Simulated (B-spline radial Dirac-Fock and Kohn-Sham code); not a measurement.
Electron momentum distribution of U⁸⁺: Compton profiles

System: uranium as U⁸⁺, configuration [Xe] 4f14 5d10 6s2 6p4.

Level of theory: the impulse approximation on configuration-average Dirac-Fock orbitals; a radial B-spline solver. pz is in atomic units of momentum; subshell profiles are per electron, for a selection of subshells; open shells are spread over both j values by their weights.

| pz | J total | J 1s1/2 | J 3p3/2 | J 4d3/2 | J 6p3/2 |
| --- | --- | --- | --- | --- | --- |
| 0 | 7.917 | 0.00743 | 0.0379 | 0.0589 | 0.351 |
| 0.2 | 7.862 | 0.00743 | 0.0379 | 0.0589 | 0.350 |
| 0.3 | 7.793 | 0.00743 | 0.0379 | 0.0589 | 0.349 |
| 0.4 | 7.696 | 0.00743 | 0.0379 | 0.0589 | 0.345 |
| 0.5 | 7.571 | 0.00743 | 0.0379 | 0.0589 | 0.338 |
| 0.6 | 7.421 | 0.00743 | 0.0379 | 0.0589 | 0.326 |
| 0.8 | 7.055 | 0.00743 | 0.0379 | 0.0589 | 0.287 |
| 1 | 6.640 | 0.00743 | 0.0379 | 0.0589 | 0.233 |
| 1.2 | 6.222 | 0.00743 | 0.0379 | 0.0589 | 0.173 |
| 1.4 | 5.839 | 0.00743 | 0.0379 | 0.0589 | 0.118 |
| 1.6 | 5.508 | 0.00743 | 0.0379 | 0.0589 | 0.0767 |
| 1.8 | 5.225 | 0.00742 | 0.0379 | 0.0588 | 0.0499 |
| 2 | 4.977 | 0.00742 | 0.0379 | 0.0588 | 0.0357 |
| 2.5 | 4.403 | 0.00742 | 0.0378 | 0.0585 | 0.0286 |
| 3 | 3.835 | 0.00741 | 0.0376 | 0.0580 | 0.0265 |
| 4 | 2.916 | 0.00740 | 0.0371 | 0.0555 | 0.0111 |
| 5 | 2.404 | 0.00738 | 0.0361 | 0.0503 | 0.00368 |
| 7 | 1.794 | 0.00733 | 0.0324 | 0.0340 | 0.00271 |
| 10 | 1.087 | 0.00723 | 0.0234 | 0.0121 | 0.000653 |
| 15 | 0.5364 | 0.00699 | 0.00916 | 0.00248 | 0.000287 |
| 20 | 0.3077 | 0.00668 | 0.00292 | 0.00224 | 0.000125 |
| 30 | 0.1242 | 0.00589 | 0.00163 | 0.000977 | 2.04e-05 |
| 40 | 0.05971 | 0.00500 | 0.00125 | 0.000274 | 1.80e-05 |
| 60 | 0.01963 | 0.00333 | 0.000348 | 2.39e-05 | 5.49e-06 |
| 100 | 0.004638 | 0.00132 | 2.56e-05 | < 1e-6 | < 1e-6 |

J(0) = 7.917. The 6s1/2 subshell gives the largest part, 12 %.

Mean momentum ⟨p⟩ by subshell (a.u.): 1s1/2 111, 2s1/2 39.6, 2p1/2 51.3, 2p3/2 41.3, 3s1/2 19.6, 3p1/2 23.3, 3p3/2 20.3, 3d3/2 24.4, 3d5/2 23.5, 4s1/2 10.5, 4p1/2 11.8, 4p3/2 10.6, 4d3/2 11.9, 4d5/2 11.5, 4f5/2 12.5, 4f7/2 12.4, 5s1/2 5.23, 5p1/2 5.62, 5p3/2 5.07, 5d3/2 5.20, 5d5/2 5.03, 6s1/2 2.56, 6p1/2 2.69, 6p3/2 2.46.

Values without a named source are computed, but for edge energies of neutral atoms, which are taken from tables.
